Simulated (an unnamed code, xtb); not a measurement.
Two structures of Cl2H2Si2

Structure I: a singlet given by its coordinates. Structure II: a singlet given by its coordinates. Both are isolated molecules in the gas phase, relaxed with B3LYP-D3(BJ)/def2-SVP.

I (Å):

```xyz
6

Cl   -0.4920   -2.1838   -0.2397
Cl   -1.0690    1.2391   -0.2684
Si    1.5855    1.1552   -0.2935
Si    0.0831   -0.3897    0.6293
H     1.4580    0.3522   -1.5891
H    -0.3904   -0.4426    2.0371
```

Close contacts (Å): Cl1–Si4 2.07, Cl2–Si3 2.66, Cl2–Si4 2.19, Si3–Si4 2.34, Si3–H5 1.53, Si4–H6 1.49.

II (Å):

```tsv
atom	x (Å)	y (Å)	z (Å)
Cl	0.5385	-1.1490	-2.4769
Cl	0.8139	-0.6632	0.8147
Si	-1.7707	1.3966	-0.9661
Si	0.1062	0.1664	-0.9417
H	-1.4936	2.4433	0.0771
H	-1.6921	2.0936	-2.2960
```

Close contacts (Å): Cl1–Si4 2.07, Cl2–Si4 2.07, Si3–Si4 2.24, Si3–H5 1.50, Si3–H6 1.50.

**Question.** Which of the two would you expect CCSD(T)/def2-TZVP electronic energies to favour?

**Answer.** Structure II; the calculation gives E(II) − E(I) = −7.18 kJ/mol.

Level by level:

```json
{"level": "B3LYP-D3(BJ)/def2-SVP", "geometry": "B3LYP-D3(BJ)/def2-SVP", "E(II) − E(I) (kJ/mol)": "−4.86", "departure from the last row (kJ/mol)": "+2.32", "job, with rough time for the two": "optimisation, 18 s"}
{"level": "HF/def2-TZVP", "geometry": "B3LYP-D3(BJ)/def2-SVP", "E(II) − E(I) (kJ/mol)": "+20.75", "departure from the last row (kJ/mol)": "+27.93", "job, with rough time for the two": "part of the CCSD(T) run"}
{"level": "MP2/def2-TZVP", "geometry": "B3LYP-D3(BJ)/def2-SVP", "E(II) − E(I) (kJ/mol)": "−5.17", "departure from the last row (kJ/mol)": "+2.02", "job, with rough time for the two": "part of the CCSD(T) run"}
{"level": "CCSD(T)/def2-TZVP", "geometry": "B3LYP-D3(BJ)/def2-SVP", "E(II) − E(I) (kJ/mol)": "−7.18", "departure from the last row (kJ/mol)": "", "job, with rough time for the two": "single point, 19 s"}
```

HF/def2-TZVP puts the two in the other order. The largest departure from CCSD(T)/def2-TZVP is that of HF/def2-TZVP, 27.93 kJ/mol. Levels run at GFN2-xTB geometries aren't shown.

With harmonic frequencies from B3LYP-D3(BJ)/def2-SVP (ideal gas, rigid rotor, one conformer each, 298.15 K, 1 atm): the zero-point term adds −1.86 kJ/mol; ΔH is −8.11 and ΔG −10.38 kJ/mol.

The correlated steps freeze 20 core orbitals. Mirror images aren't counted in ΔG. Codes used: unnamed code; the last row on 2 threads of Intel(R) Xeon(R) 6975P-C (Granite Rapids) on a shared host.
